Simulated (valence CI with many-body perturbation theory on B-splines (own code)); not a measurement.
**Level structure of Sg92+**

Computed by valence CI with perturbative core correlation (CI+MBPT): four valence electrons over a frozen Dirac-Fock core [Ne], radial functions for each j: 11 s, 11 p, 10 d, 8 f, 5 g, 2 h, with the one-electron correlation potential Σ1 (screened to all orders), the two-electron term Σ2, the three-electron term Σ3, Breit, model QED; selected single and double excitations, second order for the rest, scaled by the run's own slope (own B-spline code, finite nucleus).

The last digits are not significant, and no measured levels were compared; by estimate large intervals hold to a few tenths of a per cent, small ones and those within an open d or f shell to about a per cent. Among the levels kept, up to 700 cm⁻¹ of a level comes from second order outside the variational space, and about a tenth of that is noise between levels of different J, which matters for small intervals.

Levels 46 to 90 of 174, with energies above the lowest level, (3s^2 3p1/2^2) J=0. "Leading %" is the weight of the configuration and term that name the level; weights of strongly mixed levels are sums over their largest components and can fall short. In the jj column 3d3/2^4 stands for four electrons in 3d with j = 3/2.

| No. | Configuration | Term | J | E (eV) | Leading % | Second component | g | Leading jj |
| --- | --- | --- | --- | --- | --- | --- | --- | --- |
| 46 | 3s²3p3d | ¹P° | 1 | 5228.7 | 61 | 28 % 3s²3p3d ³P° | 1.064 | 3s^2 3p3/2 3d5/2 (99 %) |
| 47 | 3s²3d² | ³P | 0 | 5229.0 | 34 | 33 % 3s3p²3d ³P |  | 3s^2 3d3/2^2 (53 %) |
| 48 | 3s3p3d² | ⁵G° | 2 | 5349.7 | 33 | 24 % 3s3p3d² ³F° | 0.696 | 3s 3p1/2 3d3/2^2 (74 %) |
| 49 | 3p³3d | ³P° | 0 | 5384.0 | 32 | 15 % 3p³3d ⁵D° |  | 3p1/2^2 3p3/2 3d3/2 (64 %) |
| 50 | 3s3p3d² | ⁵G° | 3 | 5386.3 | 14 | 14 % 3s3p3d² ³G° | 0.971 | 3s 3p1/2 3d3/2^2 (72 %) |
| 51 | 3s3p3d² | ⁵G° | 2 | 5389.6 | 18 | 14 % 3p³3d ³D° | 0.851 | 3p1/2^2 3p3/2 3d3/2 (55 %) |
| 52 | 3p³3d | ³D° | 1 | 5397.8 | 28 | 22 % 3p³3d ³P° | 0.999 | 3p1/2^2 3p3/2 3d3/2 (80 %) |
| 53 | 3p³3d | ³F° | 3 | 5416.6 | 19 | 16 % 3p³3d ³G° | 1.022 | 3p1/2^2 3p3/2 3d3/2 (72 %) |
| 54 | 3s3p²3d | ⁵D | 4 | 5420.7 | 45 | 35 % 3s3p²3d ⁵F | 1.359 | 3s 3p1/2 3p3/2 3d5/2 (99 %) |
| 55 | 3s3p²3d | ³P | 2 | 5453.9 | 34 | 17 % 3s3p²3d ⁵P | 1.338 | 3s 3p1/2 3p3/2 3d5/2 (96 %) |
| 56 | 3s3p²3d | ³G | 5 | 5456.1 | 65 | 35 % 3s3p²3d ⁵F | 1.238 | 3s 3p1/2 3p3/2 3d5/2 (100 %) |
| 57 | 3s3p3d² | ³D° | 1 | 5457.0 | 33 | 20 % 3s3p3d² ⁵F° | 0.795 | 3s 3p1/2 3d3/2^2 (98 %) |
| 58 | 3s3p3d² | ³P° | 0 | 5460.8 | 34 | 28 % 3s3p3d² ⁵D° |  | 3s 3p1/2 3d3/2^2 (65 %) |
| 59 | 3s3p²3d | ³F | 3 | 5468.1 | 37 | 35 % 3s3p²3d ⁵P | 1.310 | 3s 3p1/2 3p3/2 3d5/2 (99 %) |
| 60 | 3s3p3d² | ³P° | 1 | 5470.8 | 14 | 10 % 3s3p3d² ⁵D° | 1.063 | 3s 3p1/2 3d3/2^2 (83 %) |
| 61 | 3s3p3d² | ³D° | 2 | 5476.9 | 15 | 13 % 3s3p3d² ⁵F° | 1.098 | 3s 3p1/2 3d3/2^2 (81 %) |
| 62 | 3s3p²3d | ³D | 3 | 5484.3 | 58 | 15 % 3s3p²3d ³F | 1.247 | 3s 3p1/2 3p3/2 3d5/2 (95 %) |
| 63 | 3s3p²3d | ³P | 1 | 5490.0 | 32 | 28 % 3s3p²3d ³D | 1.159 | 3s 3p1/2 3p3/2 3d5/2 (99 %) |
| 64 | 3s3p²3d | ³F | 4 | 5492.0 | 41 | 31 % 3s3p²3d ¹G | 1.152 | 3s 3p1/2 3p3/2 3d5/2 (95 %) |
| 65 | 3s3p²3d | ¹D | 2 | 5498.3 | 34 | 16 % 3s3p²3d ³P | 1.090 | 3s 3p1/2 3p3/2 3d5/2 (97 %) |
| 66 | 3s3p²3d | ³D | 3 | 5505.7 | 30 | 18 % 3s²3d² ³F | 1.152 | 3s 3p1/2 3p3/2 3d5/2 (81 %) |
| 67 | 3s3p²3d | ³F | 4 | 5508.7 | 49 | 20 % 3s3p²3d ³G | 1.143 | 3s 3p1/2 3p3/2 3d5/2 (82 %) |
| 68 | 3s3p²3d | ³P | 1 | 5513.2 | 20 | 18 % 3s²3d² ³P | 1.093 | 3s 3p1/2 3p3/2 3d5/2 (81 %) |
| 69 | 3s²3d² | ³P | 2 | 5531.3 | 15 | 13 % 3s3p²3d ¹D | 1.162 | 3s 3p1/2 3p3/2 3d5/2 (69 %) |
| 70 | 3s3p²3d | ³F | 3 | 5534.2 | 21 | 20 % 3s3p²3d ¹F | 1.120 | 3s 3p1/2 3p3/2 3d5/2 (81 %) |
| 71 | 3s3p²3d | ³D | 1 | 5535.1 | 29 | 22 % 3s3p²3d ³S | 1.143 | 3s 3p1/2 3p3/2 3d5/2 (92 %) |
| 72 | 3s3p²3d | ³P | 0 | 5538.7 | 54 | 41 % 3s3p²3d ¹S |  | 3s 3p1/2 3p3/2 3d5/2 (97 %) |
| 73 | 3s3p²3d | ³D | 2 | 5552.7 | 33 | 27 % 3s3p²3d ³P | 1.152 | 3s 3p1/2 3p3/2 3d5/2 (99 %) |
| 74 | 3s²3d² | ³F | 3 | 5588.0 | 57 | 13 % 3s3p²3d ³F | 1.055 | 3s^2 3d3/2 3d5/2 (57 %) |
| 75 | 3s²3d² | ¹G | 4 | 5597.7 | 60 | 18 % 3s²3d² ³F | 1.042 | 3s^2 3d3/2 3d5/2 (78 %) |
| 76 | 3s²3d² | ³P | 2 | 5601.3 | 33 | 16 % 3s²3d² ¹D | 1.145 | 3s^2 3d3/2 3d5/2 (65 %) |
| 77 | 3s²3d² | ³P | 1 | 5608.0 | 73 | 10 % 3s3p²3d ³P | 1.451 | 3s^2 3d3/2 3d5/2 (73 %) |
| 78 | 3p²3d² | ³F | 2 | 5736.4 | 41 | 20 % 3p²3d² ⁵G | 0.758 | 3p1/2^2 3d3/2^2 (99 %) |
| 79 | 3p²3d² | ³P | 0 | 5779.0 | 59 | 24 % 3p²3d² ⁵D |  | 3p1/2^2 3d3/2^2 (99 %) |
| 80 | 3s3p3d² | ⁵G° | 3 | 5797.9 | 30 | 20 % 3s3p3d² ⁵F° | 1.084 | 3s 3p1/2 3d3/2 3d5/2 (95 %) |
| 81 | 3s3p3d² | ³D° | 2 | 5804.6 | 23 | 19 % 3s3p3d² ⁵D° | 1.209 | 3s 3p1/2 3d3/2 3d5/2 (89 %) |
| 82 | 3p³3d | ³F° | 4 | 5806.3 | 21 | 12 % 3s3p3d² ³G° | 1.138 | 3s 3p1/2 3d3/2 3d5/2 (56 %) |
| 83 | 3s3p3d² | ⁵D° | 1 | 5813.9 | 36 | 34 % 3s3p3d² ⁵P° | 1.750 | 3s 3p1/2 3d3/2 3d5/2 (98 %) |
| 84 | 3s3p3d² | ⁵G° | 4 | 5819.7 | 26 | 18 % 3s3p3d² ³G° | 1.146 | 3s 3p1/2 3d3/2 3d5/2 (67 %) |
| 85 | 3p³3d | ³D° | 2 | 5834.1 | 20 | 16 % 3p³3d ³P° | 1.167 | 3p1/2^2 3p3/2 3d5/2 (70 %) |
| 86 | 3s3p3d² | ³G° | 5 | 5845.4 | 33 | 31 % 3s3p3d² ³H° | 1.084 | 3s 3p1/2 3d3/2 3d5/2 (100 %) |
| 87 | 3s3p3d² | ³G° | 3 | 5845.5 | 42 | 16 % 3s3p3d² ³F° | 0.989 | 3s 3p1/2 3d3/2 3d5/2 (99 %) |
| 88 | 3p³3d | ³D° | 3 | 5849.5 | 19 | 9 % 3p³3d ¹F° | 1.196 | 3p1/2^2 3p3/2 3d5/2 (57 %) |
| 89 | 3s3p3d² | ³H° | 4 | 5852.1 | 46 | 22 % 3s3p3d² ¹G° | 0.927 | 3s 3p1/2 3d3/2 3d5/2 (93 %) |
| 90 | 3s3p3d² | ³D° | 2 | 5857.3 | 25 | 11 % 3s3p3d² ¹D° | 1.019 | 3s 3p1/2 3d3/2 3d5/2 (98 %) |

Timing: the run behind this took 2.2 min of wall time on one thread of AMD EPYC 7R43 (Zen 3). The host was shared with other jobs.
